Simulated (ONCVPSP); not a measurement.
**plutonium, ONCV: configuration errors across variants**

ONCVPSP 4.0.1 input, shortened (lines: element, Z, core and valence counts, functional; n l f; lmax; l rc ep ncon nbas qcut; lloc lpopt rc5 dvloc0; l nproj debl; icmod fcfact rcfact), PBE, fully relativistic:

```
  Pu 94.00   13    5        4      upf
    1    0    2.00
    2    0    2.00
    2    1    6.00
    3    0    2.00
    3    1    6.00
    3    2   10.00
    4    0    2.00
    4    1    6.00
    4    2   10.00
    4    3   14.00
    5    0    2.00
    5    1    6.00
    5    2   10.00
    5    3    6.00
    6    0    2.00
    6    1    6.00
    7    0    1.00
    7    1    1.00
    3
    0    2.70    0.00    4    8    5.50
    1    2.40    0.00    3    6    7.00
    2    2.20    0.19    4    7    3.90
    3    1.90    0.00    4    8    9.30
    4    5    1.55    4.00
    0    2    3.40
    1    2    1.70
    2    2    2.20
    3    2    0.70
    0    0.00    0.00
```

Open shells are filled in proportion to 2j + 1.

In the d channel the program set the typed energies aside and used 0.050, 2.250 Ha (j = l + 1/2; the other j can differ).

All-electron excitation energies from the reference (eV): (1) 5f6 6s2 6p6 7s2 7p0 -2.957; (2) 5f6 6s2 6p6 7s1 7p0 3.394; (3) 5f6 6s2 6p6 7s0 7p0 15.124; (4) 5f6 6s2 6p6 6d1 7s0 7p0 5.580.

3 further variants failed, have other tests or too few solved ones, and are left out.

Errors AE − PS in meV (a dash: test not solved or not reliable):

```tsv
change	(1)	(2)	(3)	(4)	bound ghosts	GHOST(+) flags above zero
base	-1.8	+0.5	+2.9	-5.8	none	s
all radii scaled by about 0.94 (s 2.54, p 2.26, d 2.08, f 1.80 bohr); local potential polynomial inside 1.46 bohr (lpopt 5, dvloc0 4 Ha)	-1.9	+0.6	+2.7	-5.0	none	s, p3/2
all radii scaled by about 1.07 (s 2.90, p 2.58, d 2.36, f 2.04 bohr); local potential polynomial inside 1.66 bohr (lpopt 5, dvloc0 4 Ha)	-1.9	+0.5	+3.1	-6.3	none	none
all radii scaled by about 1.17 (s 3.16, p 2.80, d 2.58, f 2.22 bohr); local potential polynomial inside 1.82 bohr (lpopt 5, dvloc0 4 Ha)	-1.8	+0.5	+3.5	-7.0	none	none
```

Q: Give the same row for: all radii scaled by about 1.24 (s 3.36, p 2.98, d 2.74, f 2.36 bohr); local potential polynomial inside 1.92 bohr (lpopt 5, dvloc0 4 Ha).

A: -1.8, +0.5, +3.7, -7.3; bound ghosts: none; GHOST(+) flags above zero: none.

Timing: 5 timed runs behind this needed 9.7 to 11 s of wall time each (median 11 s), on one thread (processor not recorded).
